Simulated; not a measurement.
The numbers below are computed, except where a source is named.
Species: Am LXXVII. Configuration: [Ar] 3d1.

Code: a radial shooting solver on a logarithmic mesh with Libxc functionals. Model: scalar-relativistic Kohn-Sham, exchange-only LDA, spin-polarised, spherical densities, point nucleus; open shells are filled with parallel spins first (spin-orbit coupling, left out, can overturn this in heavy ions).

Energy parts (eV):
part                   energy
total              -634396.46
kinetic             790463.63
electron-nucleus  -1477976.26
Hartree              59580.66
exchange             -6464.49

Orbitals (lengths in bohr, moments of r in powers of bohr):
\begin{tabular}{lrrrr}
orbital & occ. & eigenvalue (eV) & <r^2> & <r> \\ \hline
1s up & 1 & -132164.8 & 0.0002382 & 0.01299 \\
1s down & 1 & -132164.6 & 0.0002382 & 0.01299 \\
2s up & 1 & -30205.44 & 0.003498 & 0.05420 \\
2s down & 1 & -30197.76 & 0.003497 & 0.05419 \\
2p up & 3 & -25954.18 & 0.003169 & 0.05087 \\
2p down & 3 & -25947.41 & 0.003167 & 0.05086 \\
3s up & 1 & -11763.47 & 0.02048 & 0.1338 \\
3s down & 1 & -11753.52 & 0.02049 & 0.1339 \\
3p up & 3 & -10552.39 & 0.02153 & 0.1363 \\
3p down & 3 & -10542.78 & 0.02155 & 0.1364 \\
3d up & 1 & -9730.780 & 0.01717 & 0.1220 \\
3d down & 0 & -9718.869 & 0.01719 & 0.1220 \\
\end{tabular}

The highest occupied level is 3d up at -9730.8 eV. For comparison, the ionisation energy in NIST's Atomic Spectra Database is 9960 eV (theoretical). In exact Kohn-Sham theory the highest level is minus the ionisation energy; the functional's error, spin-orbit coupling or QED terms that a run lacks, the filling of open shells and the uncertainty of a tabulated value can all part the two. Summed over all electrons, <r^2> = 0.2139 bohr^2, which gives a Langevin (diamagnetic) susceptibility term of -0.169 x 10^-6 cm^3/mol. The density falls to 0.001 e/bohr^3 at r = 0.45 bohr.

Timing: the run behind this needed 0.14 s of wall time on one thread (processor not recorded).
